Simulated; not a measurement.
`[NH2][Zn][NH2]` + H₂ → `[NH2][ZnH]` + NH₃ at 298.15 K and 1 bar (hydrogenolysis of a Zn–N bond).

Calculated with an electronic-structure code (gas phase, PBE0-D4/def2-TZVP geometries, no zero-point term in ΔE). CCSD(T)/CBS adds triple-zeta CCSD(T) − MP2 to the extrapolated MP2 energy (def2 sets, frozen cores). This one scheme is used for every species. Scalar relativity is left out up to krypton. Each species was taken in one conformer, which may not be the lowest.

| species | CCSD(T)/CBS energy (Eh) | H − E (kJ/mol) | S (J/(mol·K)) |
| --- | --- | --- | --- |
| `[NH2][Zn][NH2]` | -1890.21263 | 147.7 | 295.9 |
| H₂ | -1.17544 | 35.1 | 130.4 |
| `[NH2][ZnH]` | -1834.88092 | 93.2 | 261.0 |
| NH₃ | -56.50880 | 100.5 | 192.4 |

H − E and S are ideal-gas, rigid-rotor, harmonic terms from PBE0-D4/def2-TZVP, for one conformer and one mirror image of each species. The MP2-based limit puts H₂ 0.8 mEh under its directly extrapolated value; such offsets cancel only in part. 1 Eh = 2625.50 kJ/mol, R = 8.31446 J/(mol·K).

Question: By hand: ΔE, ΔH, ΔS and ΔG.

Answer: ΔE = (-1834.88092) + (-56.50880) − (-1890.21263) − (-1.17544) = -0.00165 Eh = -4.3 kJ/mol. Δ(H − E) = 93.2 + 100.5 − 147.7 − 35.1 = 10.9, so ΔH = 6.6 kJ/mol. ΔS = 261.0 + 192.4 − 295.9 − 130.4 = 27.1 J/(mol·K). ΔG = 6.6 − 298.15 × (27.1)/1000 = -1.5 kJ/mol.

Question: By hand: the equilibrium constant, and the temperature at which ΔG would vanish if ΔH and ΔS stayed fixed.

Answer: log₁₀ K = −ΔG/(RT ln 10) = 0.3. ΔG = 0 at ΔH/ΔS = 244 K, though so small a ΔH makes that figure unsure.

TΔS isn't small against ΔH here. The sign of ΔG lies within the doubt. A doubt of 5 kJ/mol in ΔE shifts log₁₀ K by 0.9 here. Other conformers and mirror images would add mixing entropy, several J/(mol·K) or more a flexible species. These are equilibria of isolated gas molecules and say nothing of rates. Largest T1 diagnostic: 0.016 (customary marks: 0.02 for closed shells, 0.045 for open ones).

Wall-clock times of runs on species here (2 to 7 atoms): PBE0-D4/def2-TZVP relaxation (4 runs), 0.15 to 16 s each; PBE0-D4/def2-TZVP vibrational analysis (4 runs), 0.15 to 37 s each. They ran on 2 to 4 threads of AMD EPYC 7R13 (where recorded). Some hosts were shared, and the program was a development build.
